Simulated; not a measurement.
Results of a calculation; reference values are marked as such.
Dy IV, configuration [Xe] 4f9 (the NIST ground configuration).

Level of theory: Dirac Kohn-Sham, revPBE, spin-unpolarised, spherical densities, finite nucleus; open shells are shared between the two j in proportion to 2j + 1; Fermi nuclear charge, rms radius 5.2218 fm (a radial shooting solver on a logarithmic mesh with Libxc functionals).

Energy parts (eV):
| part | energy |
|---|---|
| total | -331049.90 |
| kinetic | 363084.51 |
| electron-nucleus | -814235.79 |
| Hartree | 127278.28 |
| exchange-correlation | -7176.89 |

Orbitals (lengths in bohr, moments of r in powers of bohr; <r^-3> diverges for s and p1/2; r(90%) holds 90 % of the orbital's charge):
orbital     occ.  eigenvalue (eV)  r(90%)      <r^2>  <r^-3>       <r^4>  small-component weight
1s1/2          2        -53624.21  0.0382  0.0006094       -   9.918e-07                6.07e-02
2s1/2          2        -8952.443   0.139   0.009461       -   0.0001553                1.35e-02
2p1/2          2        -8515.952   0.123   0.006847       -  0.00009558                1.35e-02
2p3/2          4        -7715.852   0.132   0.008073   11000   0.0001279                1.25e-02
3s1/2          2        -2018.665   0.344    0.06276       -    0.005958                4.31e-03
3p1/2          2        -1828.210   0.336    0.05827       -    0.005382                4.25e-03
3p3/2          4        -1662.054   0.355    0.06522    2367    0.006689                3.96e-03
3d3/2          4        -1334.714   0.327    0.05171   400.2    0.004770                3.84e-03
3d5/2          6        -1298.438   0.332    0.05364   352.9    0.005101                3.75e-03
4s1/2          2        -425.6041   0.761     0.3165       -      0.1458                1.38e-03
4p1/2          2        -350.4130   0.785     0.3317       -      0.1646                1.30e-03
4p3/2          4        -313.1851   0.829     0.3697   531.1      0.2046                1.19e-03
4d3/2          4        -189.3191   0.904     0.4201   76.69      0.2875                1.02e-03
4d5/2          6        -182.5549   0.920     0.4351   66.57      0.3085                9.92e-04
4f5/2    3.85714         -35.1031    1.37     0.8287   9.870       1.807                6.07e-04
4f7/2    5.14286         -34.1564    1.39     0.8551   9.485       1.937                5.94e-04
5s1/2          2         -78.1227    1.83      1.826       -       4.900                2.94e-04
5p1/2          2         -57.1958    2.06      2.269       -       7.822                2.37e-04
5p3/2          4         -52.0393    2.19      2.563   72.75       9.984                2.11e-04

The highest occupied level is 4f7/2 at -34.156 eV. The density falls to 0.001 e/bohr^3 at r = 3.19 bohr. The electron density at the nucleus is 7.407e+05 e/bohr^3. For comparison, the ionisation energy in NIST's Atomic Spectra Database is 41.2 eV (semi-empirical). In exact Kohn-Sham theory the highest level is minus the ionisation energy, but local and semilocal functionals leave it too shallow, through self-interaction and a potential that decays too fast; potentials with the right tail come closer. Summed over all electrons, <r^2> = 34.20 bohr^2, which gives a Langevin (diamagnetic) susceptibility term of -27.1 x 10^-6 cm^3/mol.

Beside tabulated values, note that spin-unpolarised runs miss the spin-polarisation part of the exchange energy of open shells.

Run time: the calculation behind this took 0.19 s (wall time) on one thread (processor not recorded).
